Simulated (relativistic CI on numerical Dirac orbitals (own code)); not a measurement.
# Lr⁷⁵⁺: computed level list

Computed by Dirac-Coulomb-Breit CI, orbitals from a KLI potential per configuration, QED by a radiative potential, unscaled Slater integrals (own radial code, finite nucleus).

Configurations in the expansion (outside the closed core [Ne]): 3s²3p⁶3d¹⁰, 3s²3p⁶3d⁹4s, 3s²3p⁶3d⁹4p, 3s²3p⁶3d⁹4d, 3s²3p⁵3d¹⁰4s, 3s²3p⁶3d⁹4f, 3s²3p⁶3d⁸4s², 3s²3p⁵3d¹⁰4p, 3s²3p⁶3d⁸4s4p, 3s²3p⁵3d¹⁰4d, 3s²3p⁶3d⁸4s4d, 3s²3p⁶3d⁹5s, 3s²3p⁶3d⁸4p², 3s²3p⁵3d⁹4s², 3s²3p⁵3d¹⁰4f, 3s3p⁶3d¹⁰4s, 3s²3p⁶3d⁹5p, 3s²3p⁶3d⁸4p4d, 3s²3p⁶3d⁹5d, 3s²3p⁵3d⁹4s4p, 3s²3p⁶3d⁹5f, 3s²3p⁶3d⁹5g, 3s²3p⁶3d⁸4d², 3s3p⁶3d¹⁰4p, 3s²3p⁵3d⁹4s4d, 3s²3p⁵3d⁹4p², 3s²3p⁴3d¹⁰4s², 3s²3p⁶3d⁹6s, 3s3p⁶3d⁹4s², 3s²3p⁵3d¹⁰5s, 3s3p⁶3d¹⁰4d, 3s²3p⁵3d⁹4p4d, 3s²3p⁶3d⁹6p, 3s²3p⁶3d⁹6d, 3s²3p⁴3d¹⁰4s4p, 3s²3p⁵3d¹⁰5p. Levels of other configurations are missing.

```csv
No.,Configuration,Term,J,E (10³ cm⁻¹),%,Lifetime (s),jj configuration (%)
1,3s²3p⁶3d¹⁰,¹S,0,0.0,100,,closed (100)
2,3s²3p⁶3d⁹4s,³D,3,27507.5,100,,3d5/2^5 4s (100)
3,3s²3p⁶3d⁹4s,¹D,2,27534.5,59,1.40e-11,3d5/2^5 4s (100)
4,3s²3p⁶3d⁹4p,³P°,2,28945.7,49,9.44e-12,3d5/2^5 4p1/2 (100)
5,3s²3p⁶3d⁹4p,³F°,3,28956.4,45,9.34e-12,3d5/2^5 4p1/2 (100)
6,3s²3p⁶3d⁹4s,³D,1,30103.4,100,3.65e-09,3d3/2^3 3d5/2^6 4s (100)
7,3s²3p⁶3d⁹4s,³D,2,30117.8,59,1.77e-11,3d3/2^3 3d5/2^6 4s (100)
8,3s²3p⁶3d⁹4p,³F°,2,31534.9,75,9.43e-12,3d3/2^3 3d5/2^6 4p1/2 (100)
9,3s²3p⁶3d⁹4p,³D°,1,31587.3,50,1.93e-14,3d3/2^3 3d5/2^6 4p1/2 (100)
10,3s²3p⁶3d⁹4p,³F°,4,33868.3,100,9.90e-14,3d5/2^5 4p3/2 (100)
11,3s²3p⁶3d⁹4p,¹D°,2,33883.8,47,1.09e-13,3d5/2^5 4p3/2 (99)
12,3s²3p⁶3d⁹4p,¹P°,1,33897.3,59,1.11e-14,3d5/2^5 4p3/2 (98)
13,3s²3p⁶3d⁹4p,³D°,3,33936.1,71,9.64e-14,3d5/2^5 4p3/2 (100)
14,3s²3p⁵3d¹⁰4s,³P°,2,35021.1,98,1.14e-13,3p3/2^3 4s (98)
15,3s²3p⁵3d¹⁰4s,¹P°,1,35070.6,65,7.97e-15,3p3/2^3 4s (98)
16,3s²3p⁶3d⁹4d,³P,1,35757.6,44,1.38e-13,3d5/2^5 4d3/2 (92)
17,3s²3p⁶3d⁹4d,³G,4,35854.1,51,8.24e-14,3d5/2^5 4d3/2 (100)
18,3s²3p⁶3d⁹4d,³D,2,35857.9,48,9.95e-14,3d5/2^5 4d3/2 (96)
19,3s²3p⁶3d⁹4d,³F,3,35908.3,50,8.01e-14,3d5/2^5 4d3/2 (100)
20,3s²3p⁶3d⁹4p,³P°,0,36429.4,100,1.01e-13,3d3/2^3 3d5/2^6 4p3/2 (100)
21,3s²3p⁶3d⁹4p,³F°,3,36482.2,53,9.84e-14,3d3/2^3 3d5/2^6 4p3/2 (100)
22,3s²3p⁶3d⁹4p,³P°,1,36483.3,52,4.88e-14,3d3/2^3 3d5/2^6 4p3/2 (100)
23,3s²3p⁵3d¹⁰4p,³D,2,36488.6,48,9.53e-14,3p3/2^3 4p1/2 (96)
24,3s²3p⁵3d¹⁰4p,³P,1,36503.2,45,7.65e-14,3p3/2^3 4p1/2 (91)
25,3s²3p⁶3d⁹4p,³D°,2,36521.1,53,9.53e-14,3d3/2^3 3d5/2^6 4p3/2 (100)
26,3s²3p⁶3d⁹4d,¹P,1,36774.1,56,8.74e-13,3d5/2^5 4d5/2 (99)
27,3s²3p⁶3d⁹4d,³G,5,36792.6,100,8.05e-13,3d5/2^5 4d5/2 (100)
28,3s²3p⁶3d⁹4d,³D,3,36848.7,61,7.89e-13,3d5/2^5 4d5/2 (100)
29,3s²3p⁶3d⁹4d,¹D,2,36866.6,48,6.04e-13,3d5/2^5 4d5/2 (100)
30,3s²3p⁶3d⁹4d,³F,4,36872.4,80,7.69e-13,3d5/2^5 4d5/2 (100)
31,3s²3p⁶3d⁹4d,³P,0,37206.8,65,4.53e-13,3d5/2^5 4d5/2 (93)
32,3s²3p⁶3d⁹4d,³G,3,38440.3,82,8.18e-14,3d3/2^3 3d5/2^6 4d3/2 (100)
33,3s²3p⁶3d⁹4d,³D,1,38442.1,55,8.36e-14,3d3/2^3 3d5/2^6 4d3/2 (100)
34,3s²3p⁶3d⁹4d,³F,2,38521.5,66,7.80e-14,3d3/2^3 3d5/2^6 4d3/2 (100)
35,3s²3p⁶3d⁹4f,³P°,0,38726.5,100,1.18e-12,3d5/2^5 4f5/2 (100)
36,3s²3p⁶3d⁹4f,³P°,1,38776.7,65,2.09e-13,3d5/2^5 4f5/2 (97)
37,3s²3p⁶3d⁹4f,³H°,5,38810.8,52,1.12e-12,3d5/2^5 4f5/2 (100)
38,3s²3p⁶3d⁹4f,³D°,2,38840.1,54,1.10e-12,3d5/2^5 4f5/2 (99)
39,3s²3p⁶3d⁹4f,³F°,3,38878.0,54,1.09e-12,3d5/2^5 4f5/2 (99)
40,3s²3p⁶3d⁹4f,³G°,4,38886.8,51,1.07e-12,3d5/2^5 4f5/2 (100)
41,3s²3p⁶3d⁹4d,¹S,0,38888.5,64,6.89e-14,3d3/2^3 3d5/2^6 4d3/2 (92)
42,3s²3p⁶3d⁹4f,³H°,6,39095.3,100,2.26e-12,3d5/2^5 4f7/2 (100)
43,3s²3p⁶3d⁹4f,¹D°,2,39117.9,54,2.10e-12,3d5/2^5 4f7/2 (99)
44,3s²3p⁶3d⁹4f,³F°,4,39177.9,65,2.18e-12,3d5/2^5 4f7/2 (100)
45,3s²3p⁶3d⁹4f,³G°,5,39197.6,83,2.13e-12,3d5/2^5 4f7/2 (100)
```

Energies count from the lowest computed level; ° marks odd parity; lifetimes are radiative, by E1, M1, E2, M2 decay to levels of this space only; some are left blank where a channel outside the calculation adds to the decay or the decay crosses a small, uncertain gap. Filled j subshells are mostly left out of the jj labels.

The mean weight of the leading LS term, summed over parents, in these 45 levels is 66 %, and that of the leading jj configuration (from the same eigenvectors) 99 %, so jj coupling describes them better and the LS labels are nominal.

At this charge energies of transitions that change n are usually good to better than 1 %, and those within a shell (Δn = 0) to a few per cent.

LS names give the leading component of a level, which can be under half, so a name can repeat, a term be missing and a line seem to break the LS rules.

Timing: the calculation behind this took 4.4 s of wall time on one thread (processor not recorded).
